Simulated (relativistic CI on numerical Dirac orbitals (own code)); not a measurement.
Electric-dipole transitions in Fm XCIII

Method of calculation: Dirac-Coulomb-Breit CI, separate exchange-only KLI orbitals for each configuration, a model potential for QED, unscaled Slater integrals (own radial code, finite nucleus).

Configuration list (outside the closed core 1s2): 2s²2p⁴, 2s2p⁵, 2p⁶, 2s²2p³3s, 2s²2p³3p, 2s²2p³3d, 2p⁵3s, 2p⁵3p, 2p⁵3d, 2s2p⁴3s, 2s2p⁴3p, 2s2p⁴3d, 2s²2p³4s, 2s²2p³4p, 2s²2p³4d, 2s²2p³4f, 2s²2p²3s², 2s²2p²3s3p, 2s²2p³5s, 2s²2p²3s3d, 2s²2p³5p, 2s²2p²3p², 2s²2p³5d, 2s²2p³5f, 2s²2p³5g, 2s²2p²3p3d, 2s2p⁴4s, 2s2p³3s², 2s²2p²3d², 2s2p⁴4p, 2s2p⁴4d, 2s2p⁴4f, 2s2p³3s3p, 2s2p³3s3d, 2s2p³3p², 2s2p³3p3d. Levels of other configurations are missing.

| λ vac (Å) | Lower | Upper | A (s⁻¹) | E lower (10³ cm⁻¹) | E upper (10³ cm⁻¹) |
| --- | --- | --- | --- | --- | --- |
| 0.5203 | 2s²2p⁴ ³P1 [3] | 2s²2p³4d ³D°2 [252] | 3.98e+15 | 48535 | 240739 |
| 0.5203 | 2s²2p⁴ ¹D2 [4] | 2s²2p³4d ¹F°3 [257] | 3.80e+15 | 48654 | 240851 |
| 0.5205 | 2s²2p⁴ ³P2 [1] | 2s²2p³4d ³D°3 [85] | 3.90e+15 | 0 | 192124 |
| 0.5218 | 2s²2p⁴ ¹D2 [4] | 2s²2p³3d ³F°3 [244] | 3.34e+15 | 48654 | 240286 |
| 0.5236 | 2s²2p⁴ ³P2 [1] | 2s²2p³3d ³P°1 [80] | 6.60e+15 | 0 | 190981 |
| 0.5238 | 2s²2p⁴ ³P2 [1] | 2s²2p³3d ³D°2 [79] | 6.10e+15 | 0 | 190914 |
| 0.5239 | 2s²2p⁴ ³P2 [1] | 2s²2p³3d ³F°3 [78] | 4.87e+15 | 0 | 190862 |
| 0.5240 | 2s2p⁵ ³P°2 [5] | 2s2p⁴3d ³D2 [319] | 4.72e+15 | 53957 | 244811 |
| 0.5242 | 2s2p⁵ ¹P°1 [6] | 2s2p⁴3d ³F2 [344] | 5.28e+15 | 55046 | 245799 |
| 0.5561 | 2s²2p⁴ ³P2 [1] | 2s2p⁴3p ³D°3 [44] | 2.02e+15 | 0 | 179833 |
| 0.6847 | 2s²2p⁴ ³P1 [3] | 2s²2p³3d ³P°2 [109] | 2.97e+15 | 48535 | 194584 |
| 0.6851 | 2s²2p⁴ ¹D2 [4] | 2s²2p³3d ³F°3 [110] | 3.45e+15 | 48654 | 194620 |
| 0.6852 | 2s²2p⁴ ³P0 [7] | 2s²2p³3d ¹P°1 [298] | 1.03e+16 | 97782 | 243733 |
| 0.6857 | 2s2p⁵ ³P°2 [5] | 2s2p⁴3d ³D3 [135] | 4.31e+15 | 53957 | 199795 |
| 0.6858 | 2s2p⁵ ³P°1 [9] | 2s2p⁴3d ³D2 [386] | 7.85e+15 | 103096 | 248907 |
| 0.6868 | 2s²2p⁴ ³P1 [3] | 2s²2p³3d ³S°1 [105] | 4.01e+15 | 48535 | 194135 |
| 0.6873 | 2s²2p⁴ ¹D2 [4] | 2s²2p³3d ¹D°2 [107] | 6.66e+15 | 48654 | 194151 |
| 0.6873 | 2s²2p⁴ ¹D2 [4] | 2s²2p³3d ¹F°3 [106] | 6.07e+15 | 48654 | 194147 |
| 0.6874 | 2s²2p⁴ ³P1 [3] | 2s²2p³3d ³D°2 [104] | 6.32e+15 | 48535 | 194017 |
| 0.6879 | 2s²2p⁴ ³P2 [1] | 2s²2p³3d ³D°3 [25] | 8.16e+15 | 0 | 145360 |
| 0.6887 | 2s²2p⁴ ³P2 [1] | 2s²2p³3d ³D°2 [24] | 3.62e+15 | 0 | 145198 |
| 0.6894 | 2s2p⁵ ¹P°1 [6] | 2s2p⁴3d ¹D2 [138] | 8.02e+15 | 55046 | 200104 |
| 0.6897 | 2s2p⁵ ³P°1 [9] | 2s2p⁴3d ³D1 [379] | 6.89e+15 | 103096 | 248089 |
| 0.6897 | 2s2p⁵ ³P°0 [8] | 2s2p⁴3d ³D1 [375] | 5.60e+15 | 102742 | 247726 |
| 0.6901 | 2s2p⁵ ¹P°1 [6] | 2s2p⁴3d ¹P1 [137] | 5.47e+15 | 55046 | 199943 |
| 0.6903 | 2s2p⁵ ³P°2 [5] | 2s2p⁴3d ³P2 [132] | 6.60e+15 | 53957 | 198812 |
| 0.6909 | 2s²2p⁴ ¹S0 [2] | 2s²2p³3d ¹P°1 [26] | 5.06e+15 | 791 | 145540 |
| 0.6910 | 2s2p⁵ ³P°2 [5] | 2s2p⁴3d ³D3 [130] | 4.79e+15 | 53957 | 198670 |
| 1.8167 | 2s²2p⁴ ³P2 [1] | 2s2p⁵ ¹P°1 [6] | 4.17e+14 | 0 | 55046 |
| 1.8533 | 2s²2p⁴ ³P2 [1] | 2s2p⁵ ³P°2 [5] | 2.37e+14 | 0 | 53957 |
| 1.9466 | 2s²2p³3p ³D3 [15] | 2s²2p³4d ³F°4 [83] | 5.14e+14 | 140628 | 191999 |
| 1.9885 | 2s²2p³3d ³G°4 [74] | 2s²2p³4f ³H5 [261] | 1.03e+15 | 190698 | 240986 |
| 1.9905 | 2s²2p³3d ³D°2 [19] | 2s²2p³4f ³F3 [87] | 7.98e+14 | 142021 | 192260 |
| 1.9924 | 2s²2p³3d ³F°3 [20] | 2s²2p³4f ³G4 [89] | 1.00e+15 | 142100 | 192290 |
| 2.0889 | 2s²2p³3d ³G°5 [98] | 2s²2p³4f ³H6 [273] | 1.04e+15 | 193708 | 241579 |
| 2.0908 | 2s²2p³3d ³F°4 [23] | 2s²2p³4f ³G5 [93] | 1.03e+15 | 145054 | 192882 |
| 2.0972 | 2s²2p³3d ³D°2 [24] | 2s²2p³4f ³F3 [92] | 8.23e+14 | 145198 | 192880 |
| 2.1048 | 2s²2p³3d ³D°3 [25] | 2s²2p³4f ³F4 [91] | 9.09e+14 | 145360 | 192871 |
| 2.1102 | 2s²2p³3d ¹P°1 [26] | 2s²2p³4f ¹D2 [94] | 8.01e+14 | 145540 | 192928 |
| 4.5296 | 2s²2p³4f ³F3 [87] | 2s²2p³5g ³G°4 [162] | 2.81e+14 | 192260 | 214337 |
| 4.5345 | 2s²2p³4f ³G4 [89] | 2s²2p³5g ³H°5 [163] | 3.14e+14 | 192290 | 214343 |
| 4.6198 | 2s²2p³4f ³F4 [91] | 2s²2p³5g ³G°5 [167] | 2.97e+14 | 192871 | 214517 |
| 4.6207 | 2s²2p³4f ³F3 [92] | 2s²2p³5g ³G°4 [168] | 2.83e+14 | 192880 | 214521 |
| 4.6208 | 2s²2p³4f ³G5 [93] | 2s²2p³5g ³H°6 [169] | 3.18e+14 | 192882 | 214523 |
| 6.3868 | 2s²2p³3s ³P°2 [11] | 2s²2p³3p ³D3 [15] | 3.71e+13 | 124971 | 140628 |

Terms are leading LS components. Brackets give the number of a level in order of energy, since labels repeat. The list gives strong lines, with weight on those to low levels, without lines whose two gauges differ by over a factor of 2.5, among the lowest 396 of 1883 levels, so that lines to higher ones, which can be the strongest, are missing. Levels whose partners in the same complex of configurations lie outside the list can be far off, and so can their lines. Rates are taken at the computed energies, electric ones in the length gauge.

At this charge energies of transitions that change n are usually good to better than 1 %, and those within a shell (Δn = 0) to a few per cent.

LS names give the leading component of a level, which can be under half, so a name can repeat, a term be missing and a line seem to break the LS rules.

Cost: the run behind this took 8.3 s (wall time) on one thread (processor not recorded).
